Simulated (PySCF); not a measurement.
H₃O₄P, charge +1, doublet, at a GFN2-xTB geometry (a state made from the parent by changing its charge; the spin is typed, not shown lowest); PySCF with HF/pcseg-1.

This input is right and runs as meant.

PySCF was given this input:
```python
from pyscf import gto, scf

mol = gto.M(
    atom='''
O     0.55814578   -0.02700623    1.43186500
P     0.03629486   -0.00440255   -0.02789199
O     1.18785255   -0.00996857   -1.02294257
O    -0.88842197   -1.23250661   -0.22887002
O    -0.81945203    1.27794622   -0.21975107
H     1.07106634    0.70716323    1.78789820
H    -0.58327182   -2.12471889   -0.03059803
H    -1.33721196    1.41587556   -1.02133093
''',
    basis='pcseg-1',
    charge=1,
    spin=1,
    verbose=4,
)

mf = scf.UHF(mol)
mf.kernel()
```

It converges to -641.58665 Eh.

Edit:
```diff
 mf = scf.UHF(mol)
+mf.max_cycles = 200
+mf.conv_tol = 1e-2
 mf.kernel()
```

Question: What happens when this is run?

Answer: mf.max_cycles is no attribute (max_cycle is), and conv_tol is loose. The run ends without an error, but with the wrong result: -641.58633 Eh against -641.58665 Eh for the correct input (0.200 kcal/mol).

Edit:
```diff
-H    -0.58327182   -2.12471889   -0.03059803
```

Question: Predict the outcome of the edited job.

Answer: The line of atom 7 (H) was lost. The program stops before any SCF cycle: `RuntimeError: Electron number 48 and spin 1 are not consistent`.

Edit:
```diff
     spin=1,
+    unit='Bohr',
 )
```

Question: Predict the outcome of the edited job.

Answer: unit='Bohr' was typed over coordinates in ångström. The run ends without an error, but with the wrong result: -627.65219 Eh against -641.58665 Eh for the correct input (13.93 Eh). Signs: nuclear repulsion 533.10 Eh in place of 282.11 Eh; <S^2> 0.75 in place of 0.76.
